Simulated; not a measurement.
The numbers below are computed, except where a source is named.
Initial-state core-level shifts of the mendelevium ion Md+ when its valence configuration changes from [Rn] 5f13 7s1. Level of theory: Dirac Kohn-Sham, PBE, spin-unpolarised, spherical densities, point nucleus; open shells are shared between the two j in proportion to 2j + 1 (a radial shooting solver on a logarithmic mesh with Libxc functionals). Shifts are changes of the shell-averaged eigenvalues in eV (positive: less bound).

| valence | 1s | 5s | 6s | 6p |
|---|---|---|---|---|
| 5f13 6d1 | +0.674 | +0.735 | +0.844 | +0.777 |
| 5f12 7s2 | -6.694 | -7.244 | -5.503 | -4.468 |
| 5f12 7s1 7p1 | -8.446 | -8.966 | -7.249 | -6.162 |
| 5f13.5 7s0.5 | +2.993 | +3.247 | +2.567 | +2.113 |
| 5f12 6d1 7s1 | -5.549 | -6.033 | -4.203 | -3.282 |
| 5f12 6d0.5 7s1 7p0.5 | -6.971 | -7.473 | -5.700 | -4.702 |
| 5f14 | +5.659 | +6.146 | +4.922 | +4.070 |
| 5f11 6d1.5 7s1 7p0.5 | -12.769 | -13.777 | -9.757 | -7.779 |
| 5f12 6d0.5 7s1.5 | -6.099 | -6.616 | -4.830 | -3.855 |

Time and hardware: 10 timed runs behind this took 0.23 to 0.28 s of wall time each (median 0.26 s), on one thread (processor not recorded).
